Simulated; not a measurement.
Reactions of BrClGeH2O (`[OH][GeH]([Cl])[Br]`).

Isolated molecules relaxed with PBE0-D4/def2-TZVP; ΔE leaves out vibrations. CCSD(T)/CBS adds triple-zeta CCSD(T) − MP2 to the extrapolated MP2 energy (def2 sets, frozen cores). This one scheme is used for every species. DFT in def2-TZVPP. No spin–orbit coupling; open shells (•) take unrestricted orbitals. For Br, Ge outer-core shells are correlated without core-valence functions, which leaves a few kJ/mol of doubt a bond. Scalar relativity is left out up to krypton. Each species was taken in one conformer, which may not be the lowest.

```tsv
reaction	ωB97M-V (kJ/mol)
`[OH][GeH]([Cl])[Br]` + `C[O][Al]([OH])[OH]` → `C[O][GeH]([OH])[Cl]` + `[OH][Al]([OH])[Br]`	9
`[OH][GeH]([Cl])[Br]` + `O[SiH](O)O[SiH3]` → `[OH][GeH]([OH])[Cl]` + `O[SiH](Br)O[SiH3]`	51
`[OH][GeH]([Cl])[Br]` + HCl → `[OH][GeH]([Cl])[Cl]` + HBr	5
`[OH][GeH]([Cl])[Br]` + HCl → `[Cl][GeH]([Cl])[Br]` + H₂O	-30
`[OH][GeH]([Cl])[Br]` + `C[NH][Al]([OH])[F]` → `C[NH][GeH]([OH])[Cl]` + `[OH][Al]([F])[Br]`	-3
`[OH][GeH]([Cl])[Br]` → `[Cl][GeH][Br]`• + `[OH]`•	439
`[OH][GeH]([Cl])[Br]` + CH₃OH → `C[O][GeH]([OH])[Cl]` + HBr	39
`[OH][GeH]([Cl])[Br]` + `CCl` → `[OH][GeH]([Cl])[CH2]Cl` + HBr	99
`[OH][GeH]([Cl])[Br]` + `O[SiH]([SiH3])P` → `[OH][GeH]([PH2])[Br]` + `O[SiH]([SiH3])Cl`	-37
`[OH][GeH]([Cl])[Br]` + `COB(F)Cl` → `[OH][GeH]([Cl])[Cl]` + `COB(F)Br`	17
```

(1) Give the CCSD(T)/CBS values in the same order. (Estimate.)

Largest T1 diagnostic: 0.014, for `O[SiH]([SiH3])P`.

Answers

(1) The program gave: 5, 49, 7, -31, -10, 456, 37, 95, -38, 14 kJ/mol.

Wall-clock times of runs on species here (2 to 11 atoms): PBE0-D4/def2-TZVPP single point (25 runs), 0.2 to 6.5 s each; PBE0-D4/def2-TZVP vibrational analysis (21 runs), 0.8 s to 3.2 min each. They ran on 2 to 4 threads of various AMD EPYC, Arm Neoverse and Intel Xeon processors (where recorded). Some hosts were shared, so the times are rough. The program was a development build.
